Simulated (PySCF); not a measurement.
Al(H)(NCO)2 (C2HAlN2O2), SMILES [AlH]([N]=C=O)[N]=C=O. Heavy atoms are numbered as in [AlH:1]([N:3]=[C:4]=[O:5])[N:6]=[C:7]=[O:8]. Hydrogens are named by the atom that carries them.

Geometry: PBE0-D3(BJ)/def2-SVP. The structure was generated by enumeration; whether it is a known compound was not checked. The values are those of a single conformer.

These are HF/def2-TZVP (PySCF) values and carry that method's errors.

ESP charges are fitted to the potential on shells at 1.4 to 2.0 van der Waals radii. Atomic charges (e), one atom of each kind:

```json
[
 {"atom": "Al1 (AlH)", "Löwdin": "0.28", "meta-Löwdin": "1.03", "IAO": "1.23", "ESP fit": "1.22", "Mulliken": "0.70"},
 {"atom": "H on Al1", "Löwdin": "-0.11", "meta-Löwdin": "-0.18", "IAO": "-0.25", "ESP fit": "-0.32", "Mulliken": "-0.09"},
 {"atom": "N3", "Löwdin": "0.04", "meta-Löwdin": "-0.63", "IAO": "-0.73", "ESP fit": "-0.74", "Mulliken": "-0.57"},
 {"atom": "C4", "Löwdin": "-0.25", "meta-Löwdin": "0.65", "IAO": "0.70", "ESP fit": "0.71", "Mulliken": "0.65"},
 {"atom": "O5", "Löwdin": "0.13", "meta-Löwdin": "-0.45", "IAO": "-0.46", "ESP fit": "-0.43", "Mulliken": "-0.38"}
]
```
